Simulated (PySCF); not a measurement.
PySCF input for Ni(Cp)2 (C₁₀H₁₀Ni), SMILES [Ni+2].c1cc[cH-]c1.c1cc[cH-]c1 (of its parts, which are bonded in the computed structure), neutral, multiplicity 3, PBE/def2-SVP. Coordinates come from a B3LYP-D3(BJ)/def2-SVP optimisation. The multiplicity is an assumed one; no other spin state was optimised. The isomer is the one that the SMILES or the coordinates give; other isomers of the formula were not compared.

```python
import numpy as np
from pyscf import gto, scf, dft, lo
from pyscf.data import radii
from pyscf.prop.polarizability import uks as pol

mol = gto.M(
    atom='''
    Ni    0.00000000   -0.00000000    0.00000000
    C     0.71240356    0.98053937    1.86190954
    C     1.15269316   -0.37453271    1.86190955
    C    -0.00000000   -1.21201331    1.86190955
    C    -1.15269316   -0.37453271    1.86190955
    C    -0.71240355    0.98053937    1.86190954
    H     1.35236665    1.86137301    1.85049435
    H     2.18817521   -0.71098122    1.85049436
    H    -0.00000000   -2.30078357    1.85049436
    H    -2.18817521   -0.71098122    1.85049435
    H    -1.35236665    1.86137301    1.85049435
    C     0.71240355   -0.98053937   -1.86190954
    C     1.15269316    0.37453271   -1.86190955
    C     0.00000000    1.21201331   -1.86190955
    C    -1.15269316    0.37453271   -1.86190955
    C    -0.71240356   -0.98053937   -1.86190954
    H     1.35236665   -1.86137301   -1.85049435
    H     2.18817521    0.71098122   -1.85049435
    H     0.00000000    2.30078357   -1.85049436
    H    -2.18817521    0.71098122   -1.85049436
    H    -1.35236665   -1.86137301   -1.85049435
    ''',
    basis='def2-SVP',
    charge=0,
    spin=2,
    max_memory=1600,
    verbose=4,
)
mf = dft.UKS(mol, xc='pbe').density_fit(auxbasis='def2-universal-jkfit')
mf.grids.level = 3
mf.conv_tol = 1e-10
mf.max_cycle = 100
mf.kernel()
fine, coarse = mf.grids, dft.Grids(mol).set(level=1).build(with_non0tab=True)
for _ in range(3):  # follow internal instabilities
    mf.grids = coarse
    mo, _, stable, _ = mf.stability(return_status=True, nroots=4)
    mf.grids = fine
    if stable:
        break
    mf.kernel(mf.make_rdm1(mo, mf.mo_occ))
mf.analyze()

# [left out here: the lines that compute and print the populations, bond orders and multipoles]
```

Program output:

```
PySCF version 2.14.0

[INPUT] verbose = 4
[INPUT] num. atoms = 21
[INPUT] num. electrons = 98
[INPUT] charge = 0
[INPUT] spin (= nelec alpha-beta = 2S) = 2
[INPUT] symmetry False subgroup None
[INPUT] Mole.unit = angstrom
[INPUT] Symbol           X                Y                Z      unit          X                Y                Z       unit  Magmom
[INPUT]  1 Ni     0.000000000000   0.000000000000   0.000000000000 AA    0.000000000000   0.000000000000   0.000000000000 Bohr   0.0
[INPUT]  2 C      0.712403560000   0.980539370000   1.861909540000 AA    1.346247618565   1.852950863654   3.518499099315 Bohr   0.0
[INPUT]  3 C      1.152693160000  -0.374532710000   1.861909550000 AA    2.178274378059  -0.707764246591   3.518499118212 Bohr   0.0
[INPUT]  4 C      0.000000000000  -1.212013310000   1.861909550000 AA    0.000000000000  -2.290373215228   3.518499118212 Bohr   0.0
[INPUT]  5 C     -1.152693160000  -0.374532710000   1.861909550000 AA   -2.178274378059  -0.707764246591   3.518499118212 Bohr   0.0
[INPUT]  6 C     -0.712403550000   0.980539370000   1.861909540000 AA   -1.346247599668   1.852950863654   3.518499099315 Bohr   0.0
[INPUT]  7 H      1.352366650000   1.861373010000   1.850494350000 AA    2.555602588496   3.517485204557   3.496927516555 Bohr   0.0
[INPUT]  8 H      2.188175210000  -0.710981220000   1.850494360000 AA    4.135051859463  -1.343559785509   3.496927535452 Bohr   0.0
[INPUT]  9 H      0.000000000000  -2.300783570000   1.850494360000 AA    0.000000000000  -4.347850819199   3.496927535452 Bohr   0.0
[INPUT] 10 H     -2.188175210000  -0.710981220000   1.850494350000 AA   -4.135051859463  -1.343559785509   3.496927516555 Bohr   0.0
[INPUT] 11 H     -1.352366650000   1.861373010000   1.850494350000 AA   -2.555602588496   3.517485204557   3.496927516555 Bohr   0.0
[INPUT] 12 C      0.712403550000  -0.980539370000  -1.861909540000 AA    1.346247599668  -1.852950863654  -3.518499099315 Bohr   0.0
[INPUT] 13 C      1.152693160000   0.374532710000  -1.861909550000 AA    2.178274378059   0.707764246591  -3.518499118212 Bohr   0.0
[INPUT] 14 C      0.000000000000   1.212013310000  -1.861909550000 AA    0.000000000000   2.290373215228  -3.518499118212 Bohr   0.0
[INPUT] 15 C     -1.152693160000   0.374532710000  -1.861909550000 AA   -2.178274378059   0.707764246591  -3.518499118212 Bohr   0.0
[INPUT] 16 C     -0.712403560000  -0.980539370000  -1.861909540000 AA   -1.346247618565  -1.852950863654  -3.518499099315 Bohr   0.0
[INPUT] 17 H      1.352366650000  -1.861373010000  -1.850494350000 AA    2.555602588496  -3.517485204557  -3.496927516555 Bohr   0.0
[INPUT] 18 H      2.188175210000   0.710981220000  -1.850494350000 AA    4.135051859463   1.343559785509  -3.496927516555 Bohr   0.0
[INPUT] 19 H      0.000000000000   2.300783570000  -1.850494360000 AA    0.000000000000   4.347850819199  -3.496927535452 Bohr   0.0
[INPUT] 20 H     -2.188175210000   0.710981220000  -1.850494360000 AA   -4.135051859463   1.343559785509  -3.496927535452 Bohr   0.0
[INPUT] 21 H     -1.352366650000  -1.861373010000  -1.850494350000 AA   -2.555602588496  -3.517485204557  -3.496927516555 Bohr   0.0

nuclear repulsion = 901.38483495072
number of shells = 101
number of NR pGTOs = 383
number of NR cGTOs = 221
basis = def2-SVP
ecp = {}


[settings echo left out]
init E= -1894.49856737193
  alpha nocc = 50  HOMO = -0.0111618834693337  LUMO = 0.0225167049975026

WARN: beta  nocc = 48  HOMO -0.0456422808438915 >= LUMO -0.0456413851856549


WARN: HOMO -0.0111618834693337 >= LUMO -0.0456413851856549

cycle= 1 E= -1866.65392134442  delta_E= 27.8  |g|=  4.9  |ddm|= 8.02
  alpha nocc = 50  HOMO = -0.371589923984306  LUMO = -0.358436773359523

WARN: beta  nocc = 48  HOMO -0.391363671898507 >= LUMO -0.390636844988289


WARN: HOMO -0.371589923984306 >= LUMO -0.390636844988289

cycle= 2 E= -1808.13631452652  delta_E= 58.5  |g|=   12  |ddm|=  140
  alpha nocc = 50  HOMO = -0.310799694341137  LUMO = -0.30459891519433
  beta  nocc = 48  HOMO = -0.328628963817844  LUMO = -0.327511588674941

WARN: HOMO -0.310799694341137 >= LUMO -0.327511588674941

cycle= 3 E= -1860.14533404994  delta_E=  -52  |g|= 7.65  |ddm|=  127
  alpha nocc = 50  HOMO = -0.24232047554948  LUMO = -0.202016734272723
  beta  nocc = 48  HOMO = -0.302109402687795  LUMO = -0.239063317181585
  HOMO = -0.242320475549  LUMO = -0.239063317182  gap/eV = 0.08863
cycle= 4 E= -1885.73577262933  delta_E= -25.6  |g|= 3.98  |ddm|= 23.3
  alpha nocc = 50  HOMO = -0.196722411966325  LUMO = -0.0684468875290989
  beta  nocc = 48  HOMO = -0.241013072447508  LUMO = -0.183777777758822
  HOMO = -0.196722411966  LUMO = -0.183777777759  gap/eV = 0.35224
cycle= 5 E= -1891.07550525222  delta_E= -5.34  |g|= 2.79  |ddm|= 6.46
  alpha nocc = 50  HOMO = -0.230420019999592  LUMO = -0.0511591587589985
  beta  nocc = 48  HOMO = -0.248356450512943  LUMO = -0.222966894411016
  HOMO = -0.23042002  LUMO = -0.222966894411  gap/eV = 0.20281
[...]
pop of  13 C 2s        0.49735 | 0.49449
pop of  13 C 3s        0.00247 | 0.00267
pop of  13 C 2px       0.50671 | 0.50644
pop of  13 C 2py       0.54294 | 0.54131
pop of  13 C 2pz       0.58803 | 0.50342
pop of  13 C 3px       0.00303 | 0.00304
pop of  13 C 3py       0.00263 | 0.00269
pop of  13 C 3pz       0.00359 | 0.00358
pop of  13 C 3dxy      0.00059 | 0.00059
pop of  13 C 3dyz      0.00063 | 0.00067
pop of  13 C 3dz^2     0.00062 | 0.00073
pop of  13 C 3dxz      0.00052 | 0.00045
pop of  13 C 3dx2-y2    0.00048 | 0.00048
pop of  14 C 1s        0.99990 | 0.99990
pop of  14 C 2s        0.49735 | 0.49449
pop of  14 C 3s        0.00247 | 0.00267
pop of  14 C 2px       0.53948 | 0.53798
pop of  14 C 2py       0.51017 | 0.50977
pop of  14 C 2pz       0.58804 | 0.50342
pop of  14 C 3px       0.00267 | 0.00272
pop of  14 C 3py       0.00300 | 0.00301
pop of  14 C 3pz       0.00359 | 0.00358
pop of  14 C 3dxy      0.00055 | 0.00055
pop of  14 C 3dyz      0.00053 | 0.00047
pop of  14 C 3dz^2     0.00062 | 0.00073
pop of  14 C 3dxz      0.00062 | 0.00065
pop of  14 C 3dx2-y2    0.00051 | 0.00052
pop of  15 C 1s        0.99990 | 0.99990
pop of  15 C 2s        0.49735 | 0.49449
pop of  15 C 3s        0.00247 | 0.00267
pop of  15 C 2px       0.51923 | 0.51849
pop of  15 C 2py       0.53042 | 0.52926
pop of  15 C 2pz       0.58803 | 0.50341
pop of  15 C 3px       0.00289 | 0.00292
pop of  15 C 3py       0.00277 | 0.00281
pop of  15 C 3pz       0.00359 | 0.00358
pop of  15 C 3dxy      0.00049 | 0.00049
pop of  15 C 3dyz      0.00059 | 0.00060
pop of  15 C 3dz^2     0.00062 | 0.00073
pop of  15 C 3dxz      0.00056 | 0.00053
pop of  15 C 3dx2-y2    0.00058 | 0.00058
pop of  16 H 1s        0.43623 | 0.43922
pop of  16 H 2s        0.00414 | 0.00410
pop of  16 H 2px       0.00022 | 0.00023
pop of  16 H 2py       0.00038 | 0.00039
pop of  16 H 2pz       0.00022 | 0.00015
pop of  17 H 1s        0.43623 | 0.43923
pop of  17 H 2s        0.00414 | 0.00410
pop of  17 H 2px       0.00051 | 0.00052
pop of  17 H 2py       0.00009 | 0.00009
pop of  17 H 2pz       0.00022 | 0.00015
pop of  18 H 1s        0.43623 | 0.43922
pop of  18 H 2s        0.00414 | 0.00410
pop of  18 H 2px       0.00004 | 0.00004
pop of  18 H 2py       0.00056 | 0.00057
pop of  18 H 2pz       0.00022 | 0.00015
pop of  19 H 1s        0.43623 | 0.43923
pop of  19 H 2s        0.00414 | 0.00410
pop of  19 H 2px       0.00051 | 0.00052
pop of  19 H 2py       0.00009 | 0.00009
pop of  19 H 2pz       0.00022 | 0.00015
pop of  20 H 1s        0.43623 | 0.43922
pop of  20 H 2s        0.00414 | 0.00410
pop of  20 H 2px       0.00022 | 0.00023
pop of  20 H 2py       0.00038 | 0.00039
pop of  20 H 2pz       0.00022 | 0.00015
In total            50.00000 | 48.00000
 [note: PySCF takes these on meta-Lowdin orbitals]
 ** Mulliken atomic charges   ( Nelec_alpha | Nelec_beta ) **
charge of  0Ni =      0.95226  (    14.09329     12.95445 )
charge of  1C =     -0.20995  (     3.14949      3.06046 )
charge of  2C =     -0.20994  (     3.14949      3.06046 )
charge of  3C =     -0.20995  (     3.14949      3.06047 )
charge of  4C =     -0.20994  (     3.14948      3.06046 )
charge of  5C =     -0.20995  (     3.14949      3.06046 )
charge of  6H =      0.11472  (     0.44118      0.44409 )
charge of  7H =      0.11472  (     0.44119      0.44410 )
charge of  8H =      0.11472  (     0.44119      0.44409 )
charge of  9H =      0.11472  (     0.44119      0.44410 )
charge of  10H =      0.11472  (     0.44118      0.44409 )
charge of  11C =     -0.20994  (     3.14949      3.06046 )
charge of  12C =     -0.20994  (     3.14948      3.06046 )
charge of  13C =     -0.20995  (     3.14949      3.06046 )
charge of  14C =     -0.20995  (     3.14949      3.06046 )
charge of  15C =     -0.20995  (     3.14949      3.06046 )
charge of  16H =      0.11472  (     0.44118      0.44409 )
charge of  17H =      0.11472  (     0.44119      0.44410 )
charge of  18H =      0.11472  (     0.44118      0.44409 )
charge of  19H =      0.11472  (     0.44119      0.44409 )
charge of  20H =      0.11472  (     0.44118      0.44409 )
Dipole moment(X, Y, Z, Debye):  0.00008,  0.00001,  0.00000
Mulliken charges [ 0.2165 -0.0237 -0.0236 -0.0236 -0.0236 -0.0237  0.002   0.002   0.002
  0.002   0.002  -0.0237 -0.0236 -0.0236 -0.0237 -0.0237  0.002   0.002
  0.002   0.002   0.002 ] spin [ 1.1519  0.0894  0.0894  0.0894  0.0894  0.0894 -0.0046 -0.0046 -0.0046
 -0.0046 -0.0046  0.0894  0.0894  0.0894  0.0894  0.0894 -0.0046 -0.0046
 -0.0046 -0.0046 -0.0046]
lowdin charges [ 0.2941 -0.0589 -0.0589 -0.0589 -0.0589 -0.0589  0.0295  0.0295  0.0295
  0.0295  0.0295 -0.0589 -0.0589 -0.0589 -0.059  -0.0589  0.0295  0.0295
  0.0295  0.0295  0.0295] spin [ 1.1495e+00  8.5200e-02  8.5200e-02  8.5200e-02  8.5200e-02  8.5200e-02
 -1.0000e-04 -1.0000e-04 -1.0000e-04 -1.0000e-04 -1.0000e-04  8.5200e-02
  8.5200e-02  8.5200e-02  8.5200e-02  8.5200e-02 -1.0000e-04 -1.0000e-04
 -1.0000e-04 -1.0000e-04 -1.0000e-04]
meta_lowdin charges [ 0.9523 -0.2099 -0.2099 -0.21   -0.2099 -0.2099  0.1147  0.1147  0.1147
  0.1147  0.1147 -0.2099 -0.2099 -0.21   -0.21   -0.21    0.1147  0.1147
  0.1147  0.1147  0.1147] spin [ 1.1388  0.089   0.089   0.089   0.089   0.089  -0.0029 -0.0029 -0.0029
 -0.0029 -0.0029  0.089   0.089   0.089   0.089   0.089  -0.0029 -0.0029
 -0.0029 -0.0029 -0.0029]
bond order Ni1-C2: Mayer 0.370, Wiberg (Lowdin) 0.353
bond order Ni1-C3: Mayer 0.370, Wiberg (Lowdin) 0.353
bond order C2-C3: Mayer 1.158, Wiberg (Lowdin) 1.308
bond order Ni1-C4: Mayer 0.370, Wiberg (Lowdin) 0.353
bond order C2-C4: Mayer 0.035, Wiberg (Lowdin) 0.117
bond order C3-C4: Mayer 1.158, Wiberg (Lowdin) 1.308
bond order Ni1-C5: Mayer 0.370, Wiberg (Lowdin) 0.353
bond order C2-C5: Mayer 0.035, Wiberg (Lowdin) 0.117
bond order C3-C5: Mayer 0.035, Wiberg (Lowdin) 0.117
bond order C4-C5: Mayer 1.158, Wiberg (Lowdin) 1.308
bond order Ni1-C6: Mayer 0.370, Wiberg (Lowdin) 0.353
bond order C2-C6: Mayer 1.158, Wiberg (Lowdin) 1.308
bond order C3-C6: Mayer 0.035, Wiberg (Lowdin) 0.117
bond order C4-C6: Mayer 0.035, Wiberg (Lowdin) 0.117
bond order C5-C6: Mayer 1.158, Wiberg (Lowdin) 1.308
bond order C2-H7: Mayer 1.010, Wiberg (Lowdin) 0.942
bond order C3-H8: Mayer 1.010, Wiberg (Lowdin) 0.942
bond order C4-H9: Mayer 1.010, Wiberg (Lowdin) 0.942
bond order C5-H10: Mayer 1.010, Wiberg (Lowdin) 0.942
bond order C6-H11: Mayer 1.010, Wiberg (Lowdin) 0.942
bond order Ni1-C12: Mayer 0.370, Wiberg (Lowdin) 0.353
bond order Ni1-C13: Mayer 0.370, Wiberg (Lowdin) 0.353
bond order C12-C13: Mayer 1.158, Wiberg (Lowdin) 1.308
bond order Ni1-C14: Mayer 0.370, Wiberg (Lowdin) 0.353
bond order C12-C14: Mayer 0.035, Wiberg (Lowdin) 0.117
bond order C13-C14: Mayer 1.158, Wiberg (Lowdin) 1.308
bond order Ni1-C15: Mayer 0.370, Wiberg (Lowdin) 0.353
bond order C12-C15: Mayer 0.035, Wiberg (Lowdin) 0.117
bond order C13-C15: Mayer 0.035, Wiberg (Lowdin) 0.117
bond order C14-C15: Mayer 1.158, Wiberg (Lowdin) 1.308
bond order Ni1-C16: Mayer 0.370, Wiberg (Lowdin) 0.353
bond order C12-C16: Mayer 1.158, Wiberg (Lowdin) 1.308
bond order C13-C16: Mayer 0.035, Wiberg (Lowdin) 0.117
bond order C14-C16: Mayer 0.035, Wiberg (Lowdin) 0.117
bond order C15-C16: Mayer 1.158, Wiberg (Lowdin) 1.308
bond order C12-H17: Mayer 1.010, Wiberg (Lowdin) 0.942
bond order C13-H18: Mayer 1.010, Wiberg (Lowdin) 0.942
bond order C14-H19: Mayer 1.010, Wiberg (Lowdin) 0.942
bond order C15-H20: Mayer 1.010, Wiberg (Lowdin) 0.942
bond order C16-H21: Mayer 1.010, Wiberg (Lowdin) 0.942
dipole / D [0.0001 0.     0.    ] traceless quadrupole (Buckingham) / D A [[ 6.3700e+00  0.0000e+00 -2.0000e-04]
 [ 0.0000e+00  6.3701e+00  2.0000e-04]
 [-2.0000e-04  2.0000e-04 -1.2740e+01]]
ESP charges [ 0.0161 -0.1428 -0.1327 -0.1407 -0.1327 -0.1428  0.1382  0.1351  0.137
  0.1351  0.1382 -0.1428 -0.1327 -0.1407 -0.1327 -0.1428  0.1382  0.1351
  0.137   0.1351  0.1382]
Isotropic polarizability 121.552819604
Polarizability anisotropy 32.328326453
```

The calculation finished and met its thresholds.

Cost: around 22 core-minutes (rough).
